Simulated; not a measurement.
Cm LIII, 44 electrons, occupied as [Kr] 4d8.

Method: non-relativistic Kohn-Sham, LDA (Slater exchange, Perdew-Wang correlation), spin-unpolarised, spherical densities, point nucleus; relativity is left out, which matters for an element this heavy; computed with a radial shooting solver on a logarithmic mesh with Libxc functionals.

Energy parts (eV):
part                       energy
total                  -720104.34
kinetic                 719986.28
electron-nucleus      -1582572.63
Hartree                 151892.54
exchange-correlation     -9410.54

Orbitals (lengths in bohr, moments of r in powers of bohr; <r^-3> diverges for s and p1/2):
orbital  occ.  eigenvalue (eV)  <r^-3>
1s          2        -112291.6       -
2s          2        -21800.32       -
2p          6        -21209.23   32130
3s          2        -7434.688       -
3p          6        -7151.693    7541
3d         10        -6627.084    1373
4s          2        -3471.948       -
4p          6        -3340.619    2461
4d          8        -3104.017   433.3

The highest occupied level is 4d at -3104.0 eV. Virial ratio -V/T = 2.00016. The electron density at the nucleus is 6.389e+05 e/bohr^3. Summed over all electrons, <r^2> = 2.167 bohr^2, which gives a Langevin (diamagnetic) susceptibility term of -1.72 x 10^-6 cm^3/mol. The density falls to 0.001 e/bohr^3 at r = 0.86 bohr. For comparison, the ionisation energy in NIST's Atomic Spectra Database is 3125 eV (theoretical). In exact Kohn-Sham theory the highest level is minus the ionisation energy, but local and semilocal functionals leave it too shallow, through self-interaction and a potential that decays too fast; potentials with the right tail come closer.

Beside tabulated values, note that spin-unpolarised runs miss the spin-polarisation part of the exchange energy of open shells.

Run time: the calculation behind this took 0.07 s on one thread (processor not recorded).
